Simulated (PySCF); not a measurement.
Isomers of C7H7N.

All values: CAM-B3LYP/def2-SVPD (PySCF) at GFN2-xTB geometries, gas phase, one conformer each. Core orbitals are frozen in the response; Δα² is half the sum of the squared differences of the principal polarisabilities.

Task: Rank by HOMO–LUMO gap, lowest first.
A. `N#C[C@@H]1[C@H]2C[C@@H]3[C@H]2[C@H]13`
B. `[CH2:1]=[N:2][c:3]1[cH:4][cH:5][cH:6][cH:7][cH:8]1` with C1–N2–C3–C4 48° (N-methyleneaniline)
C. `[CH2:1]=[C:2]=[CH:3][n:4]1[cH:5][cH:6][cH:7][cH:8]1` with C2–C3–N4–C5 0°
D. `[H]/[N:8]=[CH:7]/[CH2:6][C:5]#[C:4][C:3]#[C:2][CH3:1]` with C5–C6–C7–N8 -129°
E. `[CH2:1]=[CH:2][c:3]1[cH:4][cH:5][n:6][cH:7][cH:8]1` with C1–C2–C3–C4 0°
F. `[H]/[N:1]=[CH:2]/[CH:3]=[C:4]1[CH:5]=[CH:6][CH:7]=[CH:8]1` with N1–C2–C3–C4 180°

Result: F (6.30 eV), B (7.76 eV), E (7.95 eV), C (8.34 eV), D (8.62 eV), A (10.53 eV).

Task: Rank by polarisability anisotropy Δα, highest first.
A. `[CH2:1]=[CH:2][c:3]1[cH:4][cH:5][n:6][cH:7][cH:8]1` with C1–C2–C3–C4 0°
B. `[H]/[N:1]=[CH:2]/[CH:3]=[C:4]1[CH:5]=[CH:6][CH:7]=[CH:8]1` with N1–C2–C3–C4 180°
C. `[CH2:1]=[C:2]=[CH:3][n:4]1[cH:5][cH:6][cH:7][cH:8]1` with C2–C3–N4–C5 0°
D. `N#C[C@@H]1[C@H]2C[C@@H]3[C@H]2[C@H]13`
E. `[H]/[N:8]=[CH:7]/[CH2:6][C:5]#[C:4][C:3]#[C:2][CH3:1]` with C5–C6–C7–N8 -129°
F. `[CH2:1]=[CH:2][c:3]1[cH:4][cH:5][cH:6][cH:7][n:8]1` with C1–C2–C3–C4 180°

Result: E (15.58 Å³), B (14.83 Å³), C (11.30 Å³), F (9.90 Å³), A (9.46 Å³), D (3.72 Å³).

All values together:

```
                               SMILES  μ (D)  HOMO (eV)  LUMO (eV)  α (Å³)  Δα (Å³)
                         C=C=Cn1cccc1   1.43      -7.53       0.81   13.79    11.30
                          C=Nc1ccccc1   1.47      -7.81      -0.05   13.20     9.01
N#C[C@@H]1[C@H]2C[C@@H]3[C@H]2[C@H]13   4.44      -9.28       1.25   10.84     3.72
                          C=Cc1ccncc1   2.53      -8.51      -0.57   13.14     9.46
                     [H]/N=C/CC#CC#CC   2.15      -8.10       0.52   14.82    15.58
                          C=Cc1ccccn1   1.88      -8.02      -0.30   13.29     9.90
                  [H]/N=C/C=C1C=CC=C1   1.66      -7.89      -1.58   14.60    14.83
```

Conformers: `[CH2:1]=[C:2]=[CH:3][n:4]1[cH:5][cH:6][cH:7][cH:8]1` with C2–C3–N4–C5 0°; `[CH2:1]=[N:2][c:3]1[cH:4][cH:5][cH:6][cH:7][cH:8]1` with C1–N2–C3–C4 48°; `[CH2:1]=[CH:2][c:3]1[cH:4][cH:5][n:6][cH:7][cH:8]1` with C1–C2–C3–C4 0°; `[H]/[N:8]=[CH:7]/[CH2:6][C:5]#[C:4][C:3]#[C:2][CH3:1]` with C5–C6–C7–N8 -129°; `[CH2:1]=[CH:2][c:3]1[cH:4][cH:5][cH:6][cH:7][n:8]1` with C1–C2–C3–C4 180°; `[H]/[N:1]=[CH:2]/[CH:3]=[C:4]1[CH:5]=[CH:6][CH:7]=[CH:8]1` with N1–C2–C3–C4 180°.

Timing: 7 timed runs behind this (TDDFT CAM-B3LYP/def2-SVPD; inputs of 15 atoms) took 35 s to 2.1 min of wall time each (median 46 s), on one thread of various Arm Neoverse and Intel Xeon processors (where recorded). Some hosts were shared, so the times are rough.
